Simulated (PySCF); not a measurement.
H9Si4, charge +1, singlet, at a GFN2-xTB geometry (a state made from the parent by changing its charge), atoms displaced at random by about 0.03 Å a coordinate; B3LYP/STO-3G, gradient (PySCF).

The PySCF input:
```python
from pyscf import gto, scf, dft

mol = gto.M(
    atom='''
Si    2.94022043    1.18059619    0.09387693
Si    0.67550227    0.69305614   -0.27763048
Si   -0.61405176   -1.09763277    0.52825806
Si   -2.82049435   -0.90866013   -0.37832476
H     4.13395517    0.86661134   -0.67139274
H     3.52222423    2.04911483    1.13253508
H     0.12340489    2.06848031    0.08250712
H     0.71683134    0.77262931   -1.73260885
H     0.13049234   -2.23748362    0.20385805
H    -0.50573488   -0.99353544    1.97691692
H    -3.74591133   -0.83967757    0.74805250
H    -2.82903404    0.36466561   -1.15013818
H    -3.11556430   -2.03225150   -1.22451783
''',
    basis='sto-3g',
    charge=1,
    verbose=4,
)

mf = dft.RKS(mol)
mf.xc = 'b3lyp'
mf.conv_tol = 1e-11
mf.kernel()
g = mf.nuc_grad_method()
grad = g.kernel()
```

Task: What does PySCF print? Leave out banner, timings and long lists.

Result: 
```
PySCF version 2.14.0

[INPUT] verbose = 4
[INPUT] num. atoms = 13
[INPUT] num. electrons = 64
[INPUT] charge = 1
[INPUT] spin (= nelec alpha-beta = 2S) = 0
[INPUT] symmetry False subgroup None
[INPUT] Mole.unit = angstrom
[INPUT] Symbol           X                Y                Z      unit          X                Y                Z       unit  Magmom
[INPUT]  1 Si     2.940220430000   1.180596190000   0.093876930000 AA    5.556211358551   2.231003462805   0.177401687115 Bohr   0.0
[INPUT]  2 Si     0.675502270000   0.693056140000  -0.277630480000 AA    1.276514286822   1.309686293548  -0.524645571032 Bohr   0.0
[INPUT]  3 Si    -0.614051760000  -1.097632770000   0.528258060000 AA   -1.160389652707  -2.074225320648   0.998263056494 Bohr   0.0
[INPUT]  4 Si    -2.820494350000  -0.908660130000  -0.378324760000 AA   -5.329961857383  -1.717118786012  -0.714930182542 Bohr   0.0
[INPUT]  5 H      4.133955170000   0.866611340000  -0.671392740000 AA    7.812043082530   1.637658089042  -1.268748400621 Bohr   0.0
[INPUT]  6 H      3.522224230000   2.049114830000   1.132535080000 AA    6.656039144007   3.872265826485   2.140181127662 Bohr   0.0
[INPUT]  7 H      0.123404890000   2.068480310000   0.082507120000 AA    0.233201444532   3.908861279955   0.155915860127 Bohr   0.0
[INPUT]  8 H      0.716831340000   0.772629310000  -1.732608850000 AA    1.354614910105   1.460057791712  -3.274156207498 Bohr   0.0
[INPUT]  9 H      0.130492340000  -2.237483620000   0.203858050000 AA    0.246594783954  -4.228231250000   0.385235882788 Bohr   0.0
[INPUT] 10 H     -0.505734880000  -0.993535440000   1.976916920000 AA   -0.955700414840  -1.877509876649   3.735831549819 Bohr   0.0
[INPUT] 11 H     -3.745911330000  -0.839677570000   0.748052500000 AA   -7.078746500605  -1.586760640240   1.413614351796 Bohr   0.0
[INPUT] 12 H     -2.829034040000   0.364665610000  -1.150138180000 AA   -5.346099532672   0.689118129947  -2.173446165606 Bohr   0.0
[INPUT] 13 H     -3.115564300000  -2.032251500000  -1.224517830000 AA   -5.887563250472  -3.840398751237  -2.314003333347 Bohr   0.0

nuclear repulsion = 300.956483928003
number of shells = 29
number of NR pGTOs = 135
number of NR cGTOs = 45
basis = sto-3g
ecp = {}

******** <class 'pyscf.dft.rks.RKS'> ********
method = RKS
initial guess = minao
damping factor = 0
level_shift factor = 0
DIIS = <class 'pyscf.scf.diis.CDIIS'>
diis_start_cycle = 1
diis_space = 8
diis_damp = 0
SCF conv_tol = 1e-11
SCF conv_tol_grad = None
SCF max_cycles = 50
direct_scf = True
direct_scf_tol = 1e-13
XC library pyscf.dft.libxc version 7.1.2
    S. Lehtola, C. Steigemann, M. J. T. Oliveira, and M. A. L. Marques,  SoftwareX 7, 1–5 (2018)
XC functionals = b3lyp
    P. J. Stephens, F. J. Devlin, C. F. Chabalowski, and M. J. Frisch,  J. Phys. Chem. 98, 11623 (1994)
radial grids:
    Treutler-Ahlrichs [JCP 102, 346 (1995); DOI:10.1063/1.469408] (M4) radial grids

becke partition: Becke, JCP 88, 2547 (1988); DOI:10.1063/1.454033
pruning grids: <function nwchem_prune>
grids dens level: 3
symmetrized grids: False
atomic radii adjust function: <function treutler_atomic_radii_adjust>
small_rho_cutoff = 0
Set gradient conv threshold to 3.16228e-06
Initial guess from minao.
tot grids = 164992
init E= -1149.01018286141
  HOMO = -0.310380269251684  LUMO = -0.109723495268753  gap/eV = 5.46015
cycle= 1 E= -1149.70668441892  delta_E= -0.697  |g|= 0.286  |ddm|= 3.74
  HOMO = -0.374410254914138  LUMO = -0.318025208873873  gap/eV = 1.53432
cycle= 2 E= -1149.71736329695  delta_E= -0.0107  |g|= 0.24  |ddm|= 1.23
  HOMO = -0.382813961489451  LUMO = -0.236158802350606  gap/eV = 3.99069
cycle= 3 E= -1149.74881425928  delta_E= -0.0315  |g|= 0.0485  |ddm|= 0.657
  HOMO = -0.373025761382956  LUMO = -0.242181281175238  gap/eV = 3.56046
cycle= 4 E= -1149.74998907082  delta_E= -0.00117  |g|= 0.00686  |ddm|= 0.114
  HOMO = -0.37448532396976  LUMO = -0.242179649292697  gap/eV = 3.60022
cycle= 5 E= -1149.75001353996  delta_E= -2.45e-05  |g|= 0.00162  |ddm|= 0.0187
  HOMO = -0.374521941381725  LUMO = -0.242125004830541  gap/eV = 3.60270
cycle= 6 E= -1149.75001478083  delta_E= -1.24e-06  |g|= 0.000309  |ddm|= 0.00375
  HOMO = -0.374443665847657  LUMO = -0.242182816196131  gap/eV = 3.59900
cycle= 7 E= -1149.75001483586  delta_E= -5.5e-08  |g|= 5.99e-05  |ddm|= 0.000926
  HOMO = -0.374440323236268  LUMO = -0.242192122567584  gap/eV = 3.59866
cycle= 8 E= -1149.75001483831  delta_E= -2.45e-09  |g|= 1.45e-05  |ddm|= 0.0002
  HOMO = -0.374438605424464  LUMO = -0.24219376130211  gap/eV = 3.59857
cycle= 9 E= -1149.75001483841  delta_E= -1.02e-10  |g|= 4.06e-06  |ddm|= 4.19e-05
  HOMO = -0.374438734703163  LUMO = -0.242194060349038  gap/eV = 3.59856
cycle= 10 E= -1149.75001483842  delta_E= -1.36e-11  |g|= 4.17e-07  |ddm|= 8.35e-06
  HOMO = -0.374438666413386  LUMO = -0.2421940788122  gap/eV = 3.59856
cycle= 11 E= -1149.75001483842  delta_E= 6.37e-12  |g|= 9.4e-08  |ddm|= 1.07e-06
  HOMO = -0.374438684061871  LUMO = -0.242194038481776  gap/eV = 3.59856
Extra cycle  E= -1149.75001483842  delta_E= 9.09e-13  |g|= 6.51e-08  |ddm|= 3.76e-07
converged SCF energy = -1149.75001483842

******** <class 'pyscf.grad.rks.Gradients'> for <class 'pyscf.dft.rks.RKS'> ********
unit = Eh/Bohr
grid_response = False
--------------- RKS gradients ---------------
         x                y                z
0 Si     0.0051217590    -0.0038483532    -0.0095098642
1 Si     0.0122519507    -0.0310656925     0.0006088944
2 Si     0.0235139010    -0.0295112569    -0.0012325141
3 Si    -0.0247836717    -0.0207743148    -0.0097610649
4 H     0.0015411019     0.0075917230     0.0087639679
5 H     0.0102606349     0.0028616520    -0.0003525326
6 H    -0.0125567726     0.0288118576     0.0014723037
7 H    -0.0024451539     0.0052894658    -0.0024623234
8 H    -0.0122158842     0.0217869177     0.0101253763
9 H     0.0032447617    -0.0022145176     0.0041302480
10 H    -0.0047008042    -0.0000124021     0.0059989948
11 H     0.0018847714     0.0181575768    -0.0100015115
12 H    -0.0011192862     0.0029237841     0.0022231966
----------------------------------------------
```
